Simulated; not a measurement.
One composition, many first guesses: Cl2GeH, drawn as [Cl][GeH][Cl]. Multiplicity 2 throughout.

Atoms are numbered as in this geometry, which each start damages in one way:

```xyz
4

Cl    -0.8783    -1.7024    -0.1613
Ge     0.1792     0.0095     0.6209
Cl    -0.8686     1.7050    -0.2093
H      1.5677    -0.0121    -0.2503
```
Charge 0, spin multiplicity 2.

Level of theory: PBE0/def2-TZVP, unrestricted.

```
                                          start  first stationary point                                       final structure  point group  ΔE (kcal/mol)
-  --------------------------------------------  ----------------------  ----------------------------------------------------  -----------  -------------
A  every atom displaced at random, sigma 0.20 A                 minimum                                            same bonds           Cs            0.0
B  every atom displaced at random, sigma 0.10 A                 minimum                                            same bonds           Cs            0.0
C               bond Ge2-Cl3 stretched by 0.9 A              not tested                                            same bonds           Cs            0.0
D                all coordinates scaled by 1.25              not tested                                            same bonds           Cs            0.0
E            positions of Ge2 and Cl3 exchanged              not tested  complex of ClH + ClGe (closest contact Cl···H 2.4 Å)           Cs           27.5
F                all coordinates scaled by 0.88                 minimum                                            same bonds           Cs            0.0
G  every atom displaced at random, sigma 0.30 A                 minimum                                            same bonds           Cs            0.0
```

ΔE is the electronic energy of the final structure above the lowest one found. Bonds are judged by distance (1.2 times the sum of covalent radii, 1.32 for bridging hydrogen, 1.5 where pieces are held stiffly; atoms across a flat four-ring of two O, N, S or halogen bridges, and doubly bridged s-block atoms, are not joined). An optimiser finds the nearest stationary point, so a lower structure may exist.
E: Which piece holds the spin is not read from the run.
E: Distances between the pieces and their soft modes are only loosely converged.
